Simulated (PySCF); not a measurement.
Simulated C 1s region for `B[C@H]1[C@H]2C[C@@H]12`, binding energy against the vacuum level.

Every computed line was given a Gaussian of 0.4 eV full width at half maximum and an area set by the number of equivalent atoms; the highest printed point is 100. Theory: PySCF, delta-SCF UKS SCAN, pcX-2 on the ionised atom, pcseg-1 elsewhere, spin-free X2C.

binding energy (eV), intensity and a bar:
```
    290.0          0 
    290.1          0 
    290.2          2 #
    290.3          7 ##
    290.4         18 #####
    290.5         32 ##########
    290.6         46 ##############
    290.7         61 ##################
    290.8         81 ########################
    290.9        100 ##############################
    291.0         99 ##############################
    291.1         74 ######################
    291.2         41 ############
    291.3         16 #####
    291.4          5 #
    291.5          1 
    291.6          0
```

Task: How many maxima does the curve show, and how many computed lines lie under it?

Result: The curve has 1 maximum (at 290.9 eV). Under it lie 3 lines from 3 inequivalent carbon sites. At this width some lines have no maximum of their own.

Task: Decompose the envelope and assign each component. Numbering: `[BH2:1][C@H:2]1[C@H:3]2[CH2:4][C@@H:5]12`.

Result: 
| position (eV) | relative area | line | atoms | environment |
| --- | --- | --- | --- | --- |
| 290.60 | 1 | C 1s | C2 | sp3 carbon bound to boron |
| 290.93 | 2 | C 1s | C3/C5 | sp3 carbon at a ring junction |
| 291.03 | 1 | C 1s | C4 | three-membered-ring carbon |

The listed C 1s values span 0.43 eV, from C2 (bonded to 2 C, H and B) to C4 (bonded to 2 C and 2 H). The widest gap between neighbouring values is 0.33 eV, between 290.60 and 290.93 eV. Summing the Pauling electronegativity differences to the bonded atoms, each weighted by its formal bond order, gives -0.86 for the lowest site and -0.70 for the highest; the largest sum, -0.35, belongs to C3/C5, 0.10 eV below the top.

No satellites, vibrations or lifetime broadening are included. Atoms equivalent by their bonding share one computed value, that of the first of them. Geometry: PBE0-D3(BJ)/def2-SVP, one conformer, isolated molecule.

The run took 30 s of wall time on one thread of an Arm Neoverse V1, no GPU, on a shared host.
